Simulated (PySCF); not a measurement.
Positional isomers: naphthalene chloro+silyl. Gas-phase values, no solvent. Strings in code marks are SMILES. All members: neutral, multiplicity 1. Level: PBE0-D4/def2-TZVP // PBE0-D4/def2-SVP (PySCF), beside PBE-D3(BJ)/def2-TZVP // PBE0-D4/def2-SVP (PySCF) at the same geometries.  Orbital energies are measured against the vacuum level.

```json
[
 {"species": "`[SiH3]c1cccc2cc(Cl)ccc12`", "HOMO, PBE (eV)": "-5.75", "HOMO, PBE0-D4 (eV)": "withheld"},
 {"species": "`[SiH3]c1cccc2ccc(Cl)cc12`", "HOMO, PBE (eV)": "-5.74", "HOMO, PBE0-D4 (eV)": "-6.62"},
 {"species": "`[SiH3]c1ccc2ccc(Cl)cc2c1`", "HOMO, PBE (eV)": "-5.73", "HOMO, PBE0-D4 (eV)": "-6.61"},
 {"species": "`[SiH3]c1cc2ccccc2cc1Cl`", "HOMO, PBE (eV)": "-5.70", "HOMO, PBE0-D4 (eV)": "-6.57"},
 {"species": "`[SiH3]c1ccc(Cl)c2ccccc12`", "HOMO, PBE (eV)": "-5.69", "HOMO, PBE0-D4 (eV)": "-6.56"},
 {"species": "`[SiH3]c1c(Cl)ccc2ccccc12`", "HOMO, PBE (eV)": "-5.69", "HOMO, PBE0-D4 (eV)": "-6.57"},
 {"species": "`[SiH3]c1cccc2c(Cl)cccc12`", "HOMO, PBE (eV)": "-5.67", "HOMO, PBE0-D4 (eV)": "-6.55"},
 {"species": "`[SiH3]c1cccc2cccc(Cl)c12`", "HOMO, PBE (eV)": "-5.62", "HOMO, PBE0-D4 (eV)": "-6.50"}
]
```

Problem. Fit y = a + b·x, y being the HOMO at the first level, to the 7 complete rows by least squares, with x = the PBE value in eV. Give a, b and the rms residual, and predict the withheld value.

Solution. Means of the 7 rows: x̄ = -5.6914, ȳ = -6.5686 eV. Σ(x − x̄)² = 0.0094857 and Σ(x − x̄)(y − ȳ) = 0.0094143, so b = 0.992 and a = ȳ − b·x̄ = -0.923 eV. The rms residual is 0.005 eV. At x = -5.75 the line gives -6.63 eV, outside the range of the fitted rows. The run for `[SiH3]c1cccc2cc(Cl)ccc12` gave -6.63 eV, so the line is off by 0.00 eV, within twice the rms residual.

Codes: PySCF.
